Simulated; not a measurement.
Reaction (substitution at a C–Sn bond): `[CH3][SnH2][C]#N` + NH₃ → `N#CN` + `[CH3][SnH3]`

Gas-phase electronic energies from the program, PBE0-D4/def2-TZVP geometries. CCSD(T)/CBS adds triple-zeta CCSD(T) − MP2 to the extrapolated MP2 energy (def2 sets, frozen cores). This one scheme is used for every species. Functionals use def2-TZVPP. Elements past krypton have def2 core potentials. For Sn outer-core shells are correlated without core-valence functions, which leaves a few kJ/mol of doubt a bond. One conformer a species, not always the lowest.

```
             level  ΔE (kJ/mol)  difference from CCSD(T)/CBS
           BLYP-D4         66.1                        -24.5
         r2SCAN-D4         64.6                        -26.0
            B97M-V         62.0                        -28.6
      CAM-B3LYP-D4         66.9                        -23.7
           r2SCANh         64.3                        -26.3
             BHLYP         68.3                        -22.3
         CAM-B3LYP         65.1                        -25.5
SCS-MP2/def2-TZVPP         90.1                         -0.5
SCS-MP2/def2-QZVPP         92.9                          2.3
      HF/CBS(def2)         76.6                        -14.0
       CCSD(T)/CBS         90.6                            0
```

Largest T1 diagnostic among the species: 0.014.

At CCSD(T), def2-SVP lies −28.9 kJ/mol from the extrapolated value and def2-TZVPP −4.5 kJ/mol. In def2-TZVPP, CCSD(T) changes the Hartree–Fock value by +10.8 kJ/mol (the triples alone add +1.3 kJ/mol) and MP2 changes it by +14.8 kJ/mol.

CCSD(T)/CBS has its own doubt, a few kJ/mol and more with outer-core shells, so smaller differences from it don't rank the levels.

Wall-clock times of runs on species here (4 to 9 atoms): CCSD(T)/def2-SVP single point (4 runs), 0.5 to 6.5 s each; B3LYP-D4/def2-TZVPP single point (4 runs), 0.83 to 4.7 s each; PBE0-D4/def2-TZVP relaxation (4 runs), 2.4 to 21 s each; PBE0-D4/def2-TZVP vibrational analysis (4 runs), 7.5 s to 2.3 min each. They ran on 2 to 4 threads of AMD EPYC 7R13 or Arm Neoverse N1 (where recorded). Some hosts were shared, so the times are rough. The program was a development build.
